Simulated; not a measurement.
Isolated molecules relaxed with PBE0-D4/def2-TZVP; ΔE leaves out vibrations. CBS: MP2 limit from def2 TZ/QZ plus the TZ coupled-cluster correction, frozen cores. DFT in def2-TZVPP. For Br outer-core shells are correlated without core-valence functions, which leaves a few kJ/mol of doubt a bond. Scalar relativity is left out up to krypton. One conformer a species, not always the lowest.

`C=N[SiH](N)[SiH3]` + `C=CBr` → `C=C([SiH3])Br` + `C=N[SiH2]N`  (formal exchange of groups at the Si–Si bond)

```tsv
level	ΔE (eV)
r2SCAN-D4	-0.04
B2PLYP	-0.11
SCS-MP2/def2-QZVPP	-0.20
HF/CBS(def2)	-0.18
```

**Question.** What does CCSD(T)/CBS give? (Estimate.)

**Answer.** The calculation gave: -0.12 eV. The listed levels differ from it by 0.08, 0.01, -0.08, -0.06 eV.

Largest T1 diagnostic among the species: 0.013.

From PBE to PBE0 (25 % exact exchange), in def2-TZVPP and without D4, ΔE moves by −0.03 eV.

CCSD(T)/CBS has its own doubt, a few kJ/mol and more with outer-core shells, so smaller differences from it don't rank the levels.

Wall times of runs on species here (6 to 13 atoms): PBE0-D4/def2-TZVPP single point (4 runs), 1.1 to 4.2 s each; PBE0-D4/def2-TZVP vibrational analysis (2 runs), 29 s to 2.3 min each. They ran on 2 to 4 threads of various Arm Neoverse and Intel Xeon processors. The hosts were shared, and the program was a development build.
